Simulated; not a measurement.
Harmonic frequencies (cm⁻¹) at PBE0-D4/def2-TZVP from the program: 53, 106, 117, 198, 276, 322, 376, 391, 476, 504, 606, 802, 832, 857, 930, 943, 951, 1207, 1966, 2210, 2223, 2226, 2581, 2679.

Each molecule was computed in one conformer, which needn't be the lowest.

(1) Which molecule is it?
A. `N=C=CCF`
B. `B[CH2][GeH2][Cl]`
C. `B[S][GaH][SiH3]`
D. `NCSP`

Answers

(1) C.

Wall times of runs on species here: PBE0-D4/def2-TZVP vibrational analysis (4 runs), 69 s to 11 min each. They ran on 2 to 4 threads of various AMD EPYC and Arm Neoverse processors (where recorded), plus one NVIDIA H100 GPU for one of the runs. Some shared hosts and GPUs; development build.
